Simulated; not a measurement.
Species: Nd5+. Configuration: [Kr] 4d9 4f2 5s2 5p6 (not the ground configuration). Method: scalar-relativistic Kohn-Sham, PBEsol, spin-polarised, spherical densities, finite nucleus; open shells are filled with parallel spins first (spin-orbit coupling, left out, can overturn this in heavy ions); Fermi nuclear charge, rms radius 4.9123 fm; computed with a radial shooting solver on a logarithmic mesh with Libxc functionals.

Normalised radial functions P(r) = r R(r), r in bohr:

r	4f up	4f down
0.001663	0.0000	0.0000
0.002501	0.0000	0.0000
0.003791	0.0000	0.0000
0.005701	0.0000	0.0000
0.008642	0.0000	0.0000
0.013	0.0001	0.0001
0.0197	0.0003	0.0003
0.02986	0.0012	0.0012
0.04491	0.0049	0.0049
0.06808	0.0191	0.0189
0.1024	0.0638	0.0634
0.1552	0.1864	0.1851
0.2334	0.4357	0.4326
0.3538	0.8028	0.7961
0.532	1.0826	1.0725
0.8064	1.0266	1.0201
1.213	0.6649	0.6720
1.838	0.2669	0.2802
2.765	0.0557	0.0617
4.191	0.0040	0.0047

4f up: eigenvalue -73.593 eV, 0 radial nodes, <r> = 0.834 bohr, 90 % of the charge inside 1.35 bohr. 4f down (empty): eigenvalue -70.861 eV, 0 radial nodes, <r> = 0.845 bohr, 90 % of the charge inside 1.38 bohr.

Time and hardware: the run behind this took 0.3 s of wall time on one thread (processor not recorded).
